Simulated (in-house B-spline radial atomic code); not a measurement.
**KLI/ALDAx excitations of Og**

Method: KLI/ALDAx. Computed with an all-electron radial atomic-structure program (B-spline basis): linear response of the closed shell [Rn] 5f14 6d10 7s2 7p6 with the adiabatic LDA exchange kernel on the exchange-only KLI potential; scalar-relativistic (spin-free one-electron X2C), finite nucleus, no spin-orbit coupling, no double excitations, S, P, D and F terms only; shells from n = 5 respond. Only terms of natural parity with L up to 3 were computed.

Spin-orbit coupling is strong here, so these LS terms don't match observed levels.

Command:
```bash
python run_td.py task.json out
```
Settings (radii: box in bohr, nucleus in fm):
```
Z                        118
electrons                118
configuration            [Rn] 5f14 6d10 7s2 7p6
hamiltonian              x2c
method                   kli
box_radius               75
rms_radius               6.13519
intervals                111
```

Time taken, with all properties: 12 s on 1 thread of Intel(R) Xeon(R) Platinum 8259CL CPU @ 2.50GHz (Skylake/Cascade Lake), on a shared host.

The lowest states, in the order of their Tamm-Dancoff energies; the method's threshold (minus the highest occupied level) is 10.691 eV. Labels give the largest channel, * marks a mixed state, and oscillator strengths are full-response dipole values. Semilocal kernels can invert the small singlet-triplet splittings of Rydberg terms. Energies in eV:

```
     state  full response  Tamm-Dancoff  oscillator strength
7p → 8s 3P          5.927         5.967                    -
7p → 8s 1P          6.510         6.535                0.495
7p → 8p 3S              ?             ?                    -
7p → 8p 3D          8.247         8.252                    -
7p → 7d 3P          8.283         8.315                    -
7p → 8p 1D          8.340         8.343                    -
7p → 7d 3F          8.416         8.434                    -
7p → 8p 1S          8.631         8.664                    -
7p → 7d 1F              ?             ?                    -
```

**Question.** Where does 7p → 7d 1F lie?

**Answer.** At 8.668 eV in full response, 8.671 eV in Tamm-Dancoff.

**Question.** Where does 7p → 8p 3S lie?

**Answer.** At 8.052 eV in full response, 8.068 eV in Tamm-Dancoff.

**Question.** How large is the singlet-triplet splitting of 7p → 8s (P terms) in Tamm-Dancoff?

**Answer.** 0.568 eV, from the unrounded values.

**Question.** What polarisabilities and dispersion coefficient does the method give?

**Answer.** Dipole 43.95 bohr³, quadrupole 401.4 bohr⁵, C6 632.7 hartree·bohr⁶ for two such species. Recommended dipole value: 58 ± 6 bohr³ (Schwerdtfeger and Nagle, table of static dipole polarizabilities (2023 update)), which includes relativity and correlation.
